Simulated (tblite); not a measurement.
Species: C₆H₁₂AsBO.
SMILES with atom numbers: `[CH3:1][AsH2+:2][BH2-:3][CH2:4][C:5]#[C:6][C:7]([CH3:8])=[O:9]` (hydrogens: H10, H11, H12 on C1; H13, H14 on As2; H15, H16 on B3; H17, H18 on C4; H19, H20, H21 on C8)
Bond orders are those of one Lewis drawing.

Computed with GFN2-xTB (tblite), gas phase: L-BFGS steps from a force-field or distance-geometry start until the largest atomic force falls under 0.01 eV/Å.

Step 16: E = -722.1239 eV
```
atom  x, y, z in Å  |  force x, y, z in eV/Å
C1     -2.9312    0.9959    1.3299   -0.004   0.027  -0.002
As2    -1.0291    0.5684    1.5018   -0.075  -0.092   0.005
B3     -0.8597   -1.5364    1.2953    0.029  -0.012   0.023
C4     -0.8624   -1.7615   -0.3284   -0.013  -0.008  -0.014
C5      0.3634   -1.3221   -0.9334    0.018   0.013  -0.024
C6      1.4059   -0.9199   -1.3957   -0.004  -0.061  -0.013
C7      2.6501   -0.6105   -2.0252    0.032   0.030  -0.009
C8      3.2617    0.7122   -1.6076    0.017   0.012  -0.005
O9      3.1810   -1.3473   -2.8279   -0.028   0.026   0.039
H10    -3.4721    0.4249    2.0883    0.037   0.039   0.019
H11    -3.2887    0.6556    0.3550    0.051   0.034  -0.008
H12    -3.1590    2.0537    1.4448    0.033   0.043  -0.001
H13    -0.6946    1.3265    2.7383   -0.061   0.025   0.044
H14    -0.4283    1.5966    0.6127   -0.040   0.020  -0.057
H15    -1.8724   -1.8699    1.8330    0.008  -0.021  -0.014
H16     0.1239   -1.8797    1.8534    0.050  -0.033  -0.013
H17    -1.0053   -2.8151   -0.5734    0.012  -0.040   0.012
H18    -1.6889   -1.2143   -0.8014   -0.021   0.018   0.012
H19     2.6574    1.2276   -0.8658   -0.032  -0.020   0.005
H20     4.2559    0.5266   -1.2066    0.017  -0.018   0.030
H21     3.3835    1.3404   -2.4877   -0.027   0.020  -0.027
```

Step 17: E = -722.1255 eV
```
atom  x, y, z in Å  |  force x, y, z in eV/Å
C1     -2.9312    0.9991    1.3299    0.030   0.010  -0.002
As2    -1.0271    0.5690    1.5029   -0.118  -0.092   0.005
B3     -0.8576   -1.5424    1.2967    0.027  -0.001  -0.017
C4     -0.8618   -1.7635   -0.3290   -0.004   0.000   0.004
C5      0.3639   -1.3228   -0.9342   -0.007   0.008  -0.013
C6      1.4068   -0.9215   -1.3960    0.007  -0.042  -0.022
C7      2.6503   -0.6100   -2.0264    0.042   0.006   0.002
C8      3.2613    0.7142   -1.6064    0.000  -0.037  -0.026
O9      3.1809   -1.3492   -2.8280   -0.033   0.080   0.065
H10    -3.4731    0.4288    2.0874    0.031   0.038   0.035
H11    -3.2890    0.6584    0.3559    0.050   0.037  -0.022
H12    -3.1562    2.0576    1.4445    0.032   0.036  -0.001
H13    -0.6997    1.3312    2.7392   -0.050   0.021   0.038
H14    -0.4323    1.5992    0.6118   -0.030   0.015  -0.052
H15    -1.8716   -1.8753    1.8322    0.022  -0.015  -0.008
H16     0.1284   -1.8841    1.8518    0.034  -0.028  -0.010
H17    -1.0042   -2.8168   -0.5762    0.008  -0.034   0.015
H18    -1.6898   -1.2151   -0.7988   -0.008   0.012   0.014
H19     2.6541    1.2276   -0.8638    0.003  -0.035  -0.029
H20     4.2561    0.5262   -1.2059   -0.010   0.000   0.026
H21     3.3826    1.3411   -2.4882   -0.027   0.022  -0.001
```

Step 18: E = -722.1272 eV
```
atom  x, y, z in Å  |  force x, y, z in eV/Å
C1     -2.9305    1.0031    1.3300    0.045  -0.004  -0.001
As2    -1.0268    0.5682    1.5042   -0.118  -0.049   0.006
B3     -0.8547   -1.5489    1.2980    0.023   0.007  -0.052
C4     -0.8613   -1.7656   -0.3295    0.006   0.003   0.018
C5      0.3642   -1.3235   -0.9355   -0.033   0.000   0.001
C6      1.4080   -0.9241   -1.3966    0.013  -0.014  -0.022
C7      2.6508   -0.6091   -2.0271    0.030  -0.018   0.020
C8      3.2609    0.7160   -1.6055   -0.015  -0.067  -0.037
O9      3.1806   -1.3502   -2.8276   -0.014   0.104   0.059
H10    -3.4734    0.4339    2.0869    0.018   0.037   0.046
H11    -3.2881    0.6622    0.3565    0.041   0.039  -0.036
H12    -3.1524    2.0625    1.4442    0.035   0.023  -0.002
H13    -0.7067    1.3362    2.7415   -0.039   0.005   0.011
H14    -0.4376    1.6019    0.6092   -0.028  -0.012  -0.023
H15    -1.8702   -1.8816    1.8311    0.039  -0.010  -0.002
H16     0.1341   -1.8893    1.8496    0.011  -0.019  -0.008
H17    -1.0028   -2.8190   -0.5787    0.004  -0.019   0.018
H18    -1.6911   -1.2160   -0.7957    0.009   0.001   0.015
H19     2.6506    1.2268   -0.8621    0.034  -0.044  -0.056
H20     4.2560    0.5260   -1.2047   -0.035   0.018   0.018
H21     3.3812    1.3421   -2.4886   -0.024   0.020   0.026
```

Q: Estimate the geometry and energy of step 19. (The exact step hangs on the optimiser's Hessian estimate; all steps are aligned on step 18, rigid shifts and turns removed.)

A: E = -722.1288 eV, largest force 0.091 eV/Å
```
atom  x, y, z in Å  |  force x, y, z in eV/Å
C1     -2.9292    1.0071    1.3301    0.031  -0.009  -0.001
As2    -1.0283    0.5665    1.5057   -0.073   0.009   0.008
B3     -0.8515   -1.5548    1.2985    0.017   0.011  -0.065
C4     -0.8606   -1.7674   -0.3298    0.010   0.000   0.019
C5      0.3642   -1.3240   -0.9369   -0.046  -0.005   0.012
C6      1.4091   -0.9270   -1.3975    0.006   0.011  -0.011
C7      2.6515   -0.6083   -2.0270    0.002  -0.031   0.035
C8      3.2603    0.7167   -1.6052   -0.021  -0.064  -0.031
O9      3.1807   -1.3497   -2.8268    0.021   0.086   0.023
H10    -3.4730    0.4395    2.0872    0.002   0.035   0.048
H11    -3.2862    0.6666    0.3566    0.027   0.038  -0.042
H12    -3.1480    2.0677    1.4438    0.039   0.006  -0.004
H13    -0.7147    1.3404    2.7442   -0.029  -0.014  -0.024
H14    -0.4437    1.6036    0.6057   -0.030  -0.049   0.015
H15    -1.8683   -1.8875    1.8298    0.056  -0.009   0.003
H16     0.1399   -1.8945    1.8471   -0.013  -0.008  -0.009
H17    -1.0014   -2.8212   -0.5803   -0.001  -0.002   0.018
H18    -1.6923   -1.2168   -0.7924    0.021  -0.010   0.014
H19     2.6479    1.2253   -0.8616    0.045  -0.040  -0.061
H20     4.2552    0.5260   -1.2033   -0.044   0.029   0.011
H21     3.3794    1.3434   -2.4885   -0.019   0.014   0.041
```

The energy changes by -0.0016 eV. The first-order estimate −F·Δx gives -0.0022 eV and the mean of the old and new forces, exact on a quadratic surface, -0.0016 eV. The step makes an angle of 68° with the force vector and moves no atom by more than 0.009 Å.

The cost below is that of the whole relaxation. Time: 2.5 s. Hardware: one thread, Arm Neoverse V1 (aarch64) (shared host).
